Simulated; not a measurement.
Geometry (Å), basis def2-TZVPD:
```xyz
2

Mg     0.00000     0.00000    -0.69576
O      0.00000     0.00000     1.04364
```

Output of a run of the program:

```
Functional definition: PBE0
integrals: 0.01 GiB planned
492 factors; their error is unknown
mean field: 0.15 GiB planned
mean field evaluation 1: about -7469.8480 eV, gradient 8.2e1 eV
mean field evaluation 2: about -7265.6923 eV, gradient 1.7e2 eV
mean field evaluation 4: about -7484.3735 eV, gradient 1.0e1 eV
mean field evaluation 8: about -7484.5858 eV, gradient 3.1e-1 eV
mean field evaluation 16: about -7484.6346 eV, gradient 1.0e-4 eV
mean field -7484.63462492 eV, -275.0552491982 hartree, gradient 9.1e-6 eV, S^2 0.000000; 0 other end points of the search recorded, 0 dependent functions left out
the calculation of the forces begins
reference -7484.63465257 eV, -275.0552502145 hartree; 10, 10 occupied and 65, 65 virtual orbitals, 492 factors
Total energy: -7484.63465257 eV, -275.0552502145 hartree
Atom 0 at    -0.000000    -0.000000    -0.695762 Å, force    -0.000000     0.000000     0.124213 eV/Å
Atom 1 at     0.000000     0.000000     1.043643 Å, force     0.000000    -0.000000    -0.124213 eV/Å
Dipole moment:     0.000000    -0.000000    -1.603400 e Å
```

Q: Write an input that produces this run.

A: One answer among several that fit: 
Input:
```yaml
crystal:
  periodic: [false, false, false]
  atoms:
    - {symbol: Mg, position_ang: [-0.00000000, -0.00000000, -0.69576168]}
    - {symbol: O, position_ang: [0.00000000, 0.00000000, 1.04364252]}
basis:
  gaussian:
    orbitals: def2-TZVPD
hamiltonian:
  xc: {name: PBE0}
output: {forces: true}
```
